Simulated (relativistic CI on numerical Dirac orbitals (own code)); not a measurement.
Slater and spin-orbit integrals, Sg³¹⁺

Calculated at this level of theory: Dirac-Coulomb-Breit CI, orbitals from a KLI potential per configuration, a model potential for QED, unscaled Slater integrals (own radial code, finite nucleus).

Slater integrals F^k, G^k are unscaled and averaged over j, outside the closed core [Kr] 4d10 4f14; ζ comes from projecting the Hamiltonian with its Breit term on Σ l·s of the shell.

- 5s2.5p6.5d7: F^2(5d,5d) = 175920, F^4(5d,5d) = 121830, ζ(5d) = 86030 cm⁻¹; <r>(5d) = 0.5906, <r^2>(5d) = 0.3923 (bohr units).
- 5s2.5p6.5d6.5f: F^2(5d,5d) = 175970, F^4(5d,5d) = 121860, ζ(5d) = 86247, F^2(5d,5f) = 167000, F^4(5d,5f) = 114380, G^1(5d,5f) = 206380, G^3(5d,5f) = 133050, G^5(5d,5f) = 97516, ζ(5f) = 14906 cm⁻¹; <r>(5d) = 0.5903, <r^2>(5d) = 0.392, <r>(5f) = 0.6323, <r^2>(5f) = 0.4532 (bohr units).
- 5s2.5p5.5d8: ζ(5p) = 878150, F^2(5d,5d) = 176000, F^4(5d,5d) = 121890, F^2(5p,5d) = 181460, G^1(5p,5d) = 223030, G^3(5p,5d) = 142760, ζ(5d) = 86374 cm⁻¹; <r>(5p) = 0.5391, <r^2>(5p) = 0.3262, <r>(5d) = 0.5902, <r^2>(5d) = 0.3918 (bohr units).

(1) Give the Racah parameters of the d shell in 5s2.5p6.5d7.

Averages of the first 10 configurations, taken without configuration mixing, which lowers the lowest level and can move excited configurations by several eV; other configurations of the list can lie among them:

```csv
Configuration,Parity,States,Average energy above the lowest level (eV)
5s2.5p6.5d7,even,120,35.8
5s2.5p6.5d6.5f,odd,2940,231.6
5s2.5p5.5d8,odd,270,261.8
5s2.5p4.5d9,even,150,490.3
5s2.5p6.5d6.6s,even,420,254.3
5s2.5p6.5d6.5g,even,3780,415.7
5s.5p6.5d8,even,90,473.6
5s2.5p6.5d6.6p,odd,1260,343.7
5s2.5p6.5d5.5f.6s,odd,7056,451.4
5s2.5p6.5d5.6s2,even,252,476.8
```

Results:

(1) B = F²/49 − 5F⁴/441 = 2209 cm⁻¹ and C = 35F⁴/441 = 9669 cm⁻¹.

Run time: the run behind this took 3.3 s (wall time) on one thread (processor not recorded).
